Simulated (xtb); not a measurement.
xtb input (GFN-FF):

```bash
xtb mol.xyz --gfnff --opt tight --chrg 0 --uhf 0
```
mol.xyz:
```
7

O      1.55919653    -0.41113020    -0.18678721
Si     0.00965688     0.00056836    -0.01004331
O     -0.89552179    -1.32599990     0.20733186
F     -0.21079318     0.99841460     1.20561488
F     -0.40715388     0.80802031    -1.30289704
H      1.92006693    -1.12628560     0.34196098
H     -1.80313751    -1.24254486     0.50982744
```

End of the output:

```
         :::::::::::::::::::::::::::::::::::::::::::::::::::::
         ::                     SUMMARY                     ::
         :::::::::::::::::::::::::::::::::::::::::::::::::::::
         :: total energy              -0.778482294949 Eh    ::
         :: gradient norm              0.000197370781 Eh/a0 ::
         ::.................................................::
         :: bond energy               -0.648465039940 Eh    ::
         :: angle energy               0.010958921026 Eh    ::
         :: torsion energy             0.000032993587 Eh    ::
         :: repulsion energy           0.073319066104 Eh    ::
         :: electrostat energy        -0.212255227969 Eh    ::
         :: dispersion energy         -0.002071996432 Eh    ::
         :: HB energy                  0.000000000000 Eh    ::
         :: XB energy                  0.000000000000 Eh    ::
         :: bonded atm energy         -0.000001011327 Eh    ::
         :: external energy            0.000000000000 Eh    ::
         :: add. restraining           0.000000000000 Eh    ::
         :: total charge              -0.000000000000 e     ::
         :::::::::::::::::::::::::::::::::::::::::::::::::::::

           -------------------------------------------------
          |                Property Printout                |
           -------------------------------------------------

molecular dipole:
                 x           y           z       tot (Debye)
 q only:       -0.030      -0.892       0.473       2.566
           -------------------------------------------------
          |                Geometry Summary                 |
           -------------------------------------------------

      molecular mass/u    :      100.0969964
   center of mass at/Å    :       -0.0127837       0.0021831      -0.0026617
  moments of inertia/u·Å² :        0.1218172E+03   0.1281621E+03   0.1303327E+03
rotational constants/cm⁻¹ :        0.1383846E+00   0.1315337E+00   0.1293431E+00

 * 6 selected distances

     #   Z          #   Z                                           value/Å
     1   8 O        2  14 Si                                      1.6326862 (max)
     2  14 Si       3   8 O                                       1.6301677
     2  14 Si       4   9 F                                       1.5740979
     2  14 Si       5   9 F                                       1.5767472
     1   8 O        6   1 H                                       0.9679933
     3   8 O        7   1 H                                       0.9673489 (min)

 * 3 distinct bonds (by element types)

   Z      Z             #   av. dist./Å        max./Å        min./Å
   1 H    8 O           2     0.9676711     0.9679933     0.9673489
   8 O   14 Si          2     1.6314269     1.6326862     1.6301677
   9 F   14 Si          2     1.5754225     1.5767472     1.5740979
Note: The following floating-point exceptions are signalling: IEEE_UNDERFLOW_FLAG IEEE_DENORMAL
normal termination of xtb

optimized geometry written to: xtbopt.xyz

           -------------------------------------------------
          | TOTAL ENERGY               -0.778482294949 Eh   |
          | GRADIENT NORM               0.000197370781 Eh/α |
           -------------------------------------------------
########################################################################
[WARNING] Runtime exception occurred
-1- gfnff_setup: Could not read topology file.
########################################################################

------------------------------------------------------------------------
------------------------------------------------------------------------
 total:
 SCF:
 ANC optimizer:
```
